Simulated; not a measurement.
CCl3, SMILES Cl[C-](Cl)Cl, charge -1.

Coordinates come from a r2SCAN-D4/def2-SVPD optimisation.

Two levels are set side by side: PBE/def2-SVPD and PBE0/def2-SVPD. Energy differences of separate SCF runs at the same geometry; the states with an electron removed or added have multiplicity 2. Differences are taken from unrounded values.

| quantity | PBE0 |
|---|---|
| vertical ionisation energy (eV) | 3.47 |
| vertical singlet–triplet gap (eV) | 2.98 |

### Question
What does PBE give, and how far is it from PBE0? (An estimate is asked for; the answer gives what the named calculation found.)

### Answer

```tsv
quantity	PBE	PBE minus PBE0
vertical ionisation energy (eV)	3.34	-0.13
vertical singlet–triplet gap (eV)	2.87	-0.11
```
